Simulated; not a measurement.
Consider the ligand exchange at a Zn–O bond: `C[N](C)[Zn][O][SiH3]` + HBr → `C[N](C)[Zn][Br]` + `O[SiH3]`.

Isolated molecules relaxed with PBE0-D4/def2-TZVP; ΔE leaves out vibrations. CCSD(T)/CBS is the MP2 limit (def2-TZVPP, def2-QZVPP) plus CCSD(T) − MP2 in def2-TZVPP, frozen cores. DFT in def2-TZVPP. For Br outer-core shells are correlated without core-valence functions, which leaves a few kJ/mol of doubt a bond. Scalar relativity is left out up to krypton. One conformer a species, not always the lowest.

Question: Is it downhill or uphill in electronic energy at CCSD(T)/CBS, and by how much? (Best estimate.)

Answer: the program gave: Downhill: ΔE = -21.5 kcal/mol.

Question: What do these levels give: BLYP-D4, r2SCAN-D4, B2PLYP, LC-ωPBE, HF/def2-TZVPP, MP2/def2-QZVPP? (Estimate.)

Answer: The calculation gave: BLYP-D4 -18.9, r2SCAN-D4 -21.2, B2PLYP -20.7, LC-ωPBE -21.0, HF/def2-TZVPP -25.6, MP2/def2-QZVPP -20.7 kcal/mol.

Largest T1 diagnostic among the species: 0.015.

Leaving LDA and LC-ωPBE aside and taking each functional with its dispersion term where it has one, the values, not all of them listed here, spread over 3.9 kcal/mol, from r2SCAN0-D4 to BLYP-D4. LDA lies +1.1 kcal/mol from PBE without D4. From BLYP to BHLYP (50 % exact exchange), in def2-TZVPP and without D4, ΔE moves by −3.2 kcal/mol. At CCSD(T), def2-SVP lies +4.2 kcal/mol from the extrapolated value and def2-TZVPP +1.9 kcal/mol.

Wall times of runs on species here (2 to 15 atoms): CCSD(T)/def2-SVP single point (2 runs), 0.4 to 0.45 s each on 2 threads; PBE0-D4/def2-TZVP vibrational analysis (4 runs), 3.5 s to 6.3 min each on 2 threads, plus one NVIDIA H100 GPU for 2 of the runs. The processor was AMD EPYC 7R13 (where recorded). Some hosts and some GPUs were shared, and the program was a development build.
